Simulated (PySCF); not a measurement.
Positional isomers: butadiene amino+boryl. Isolated molecules, 0 K electronic values unless said otherwise. One relaxed conformer stands for each flexible species; it need not be the lowest. Strings in code marks are SMILES.

The HOMO–LUMO gap from two functionals at the same geometries (PBE0-D4/def2-TZVP), both in PySCF: PBE-D3(BJ)/def2-TZVP and PBE0-D4/def2-TZVP. 

| species | PBE-D3(BJ)/def2-TZVP (eV) |
|---|---|
| `C(=C)(C(=C)N)B` | 2.22 |
| `B/C(C=C)=C/N` | 3.29 |
| `B/C(C=C)=C\N` | 2.55 |
| `B/C(N)=C/C=C` | 2.08 |
| `B/C(N)=C\C=C` | 1.93 |
| `B/C=C(/N)C=C` | 3.02 |
| `B/C=C(\N)C=C` | 2.73 |
| `B/C=C/C=C/N` | 2.81 |
| `C(/B)=C\C=C/N` | 2.63 |
| `C(=C/B)/C=C\N` | 2.49 |

Question: What does PBE0-D4/def2-TZVP give for each?

Answer: 
- `C(=C)(C(=C)N)B`: 4.16
- `B/C(C=C)=C/N`: 5.12
- `B/C(C=C)=C\N`: 4.35
- `B/C(N)=C/C=C`: 3.81
- `B/C(N)=C\C=C`: 3.66
- `B/C=C(/N)C=C`: 4.82
- `B/C=C(\N)C=C`: 4.53
- `B/C=C/C=C/N`: 4.48
- `C(/B)=C\C=C/N`: 4.30
- `C(=C/B)/C=C\N`: 4.17
Over these rows, drawn at random from the members with no instability flagged (it was tested for open shells, ions and some series alone), PBE minus PBE0-D4: mean -1.76 eV, from -1.94 eV to -1.66 eV.
